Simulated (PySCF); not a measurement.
Geometry:
```csv
atom,x (Å),y (Å),z (Å)
C1,-2.714,0.706,-0.456
C2,-2.245,-0.554,0.261
P3,-0.515,-0.420,0.806
O4,-0.266,0.787,1.679
C5,0.533,-0.459,-0.680
C6,2.032,-0.596,-0.409
C7,2.548,0.381,0.656
O8,2.032,1.665,0.509
H9,-3.792,0.659,-0.665
H10,-2.521,1.591,0.167
H11,-2.194,0.848,-1.416
H12,-2.360,-1.461,-0.356
H13,-2.827,-0.714,1.183
H14,-0.275,-1.677,1.439
H15,0.344,0.512,-1.169
H16,0.171,-1.251,-1.356
H17,2.276,-1.628,-0.102
H18,2.557,-0.421,-1.362
H19,2.318,-0.026,1.661
H20,3.649,0.428,0.586
H21,1.177,1.652,0.986
```

Geometry: PBE0-D3(BJ)/def2-SVP; GIAO absolute shieldings from PySCF 2.14, gas phase, non-relativistic, averaged over equivalent atoms.

At wB97X-D/pcSseg-1 (208 basis functions, 46 s wall time on 1 thread of an Arm Neoverse V1, shared host):
```csv
atoms,σ (ppm)
C7,125.4
C6,156.2
C2,158.9
C5,160.0
C1,179.1
P3,302.5
O4,258.9
O8,307.3
H14,24.51
H21,26.98
H19,27.72
H20,27.75
H15,29.05
H18,29.38
H13,29.60
H9/H10/H11,30.12
H17,30.24
H12,30.46
H16,30.63
```

Question: What do these become at PBE0/pcSseg-1?

Answer: 
| atoms | σ at PBE0/pcSseg-1 | change |
| --- | --- | --- |
| C7 | 124.8 | -0.6 |
| C6 | 155.6 | -0.6 |
| C2 | 158.4 | -0.5 |
| C5 | 159.6 | -0.4 |
| C1 | 179.3 | +0.2 |
| P3 | 304.1 | +1.6 |
| O4 | 254.7 | -4.2 |
| O8 | 303.4 | -3.9 |
| H14 | 24.26 | -0.25 |
| H21 | 26.99 | +0.01 |
| H19 | 27.54 | -0.18 |
| H20 | 27.61 | -0.14 |
| H15 | 28.86 | -0.19 |
| H18 | 29.23 | -0.15 |
| H13 | 29.43 | -0.17 |
| H9/H10/H11 | 30.01 | -0.11 |
| H17 | 30.07 | -0.17 |
| H12 | 30.27 | -0.19 |
| H16 | 30.45 | -0.18 |

The largest change is at O4 (P=O oxygen). Cost: 208 basis functions, 38 s wall time on 1 thread of an Arm Neoverse V1, shared host. The order of the carbon signals is the same at both levels.
